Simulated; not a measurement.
Values are calculated unless marked as measured or tabulated.
Species: neutral tin. Configuration: [Kr] 4d10 5s2 5p2. Level of theory: Dirac Kohn-Sham, PBE, spin-unpolarised, spherical densities, finite nucleus; open shells fill j = l - 1/2 first; Fermi nuclear charge, rms radius 4.6519 fm (a radial shooting solver on a logarithmic mesh with Libxc functionals).

Unscreened Slater integrals over Kohn-Sham orbitals (hartree). Large and small components are both included. Empty in this configuration: 5p3/2.

integral            value
F0(5p1/2,5p1/2)   0.28645
F0(5p1/2,5s1/2)   0.32176
G1(5p1/2,5s1/2)   0.20326
F0(5p1/2,4d5/2)   0.36951
G3(5p1/2,4d5/2)  0.027239
F0(5p1/2,4d3/2)   0.36994
G1(5p1/2,4d3/2)  0.031165
F0(5p1/2,5p3/2)   0.27925
G2(5p1/2,5p3/2)   0.14393
F0(5s1/2,5s1/2)   0.37546
F0(5s1/2,4d5/2)   0.46498
G2(5s1/2,4d5/2)  0.062613
F0(5s1/2,4d3/2)   0.46582
G2(5s1/2,4d3/2)  0.060348
F0(5s1/2,5p3/2)   0.31139
G1(5s1/2,5p3/2)   0.18863
F0(4d5/2,4d5/2)   0.82021
F2(4d5/2,4d5/2)   0.40963
F4(4d5/2,4d5/2)   0.26900
F0(4d5/2,4d3/2)   0.82563
F2(4d5/2,4d3/2)   0.41236
G2(4d5/2,4d3/2)   0.41206
G4(4d5/2,4d3/2)   0.27068
F0(4d5/2,5p3/2)   0.35325
F2(4d5/2,5p3/2)  0.081375
G1(4d5/2,5p3/2)  0.027213
G3(4d5/2,5p3/2)  0.023249
F0(4d3/2,4d3/2)   0.83117
F2(4d3/2,4d3/2)   0.41524
F0(4d3/2,5p3/2)   0.35363
F2(4d3/2,5p3/2)  0.080147
G1(4d3/2,5p3/2)  0.025987
G3(4d3/2,5p3/2)  0.022431
F0(5p3/2,5p3/2)   0.27261
F2(5p3/2,5p3/2)   0.14089

Timing: the calculation behind this took 0.12 s on one thread (processor not recorded).
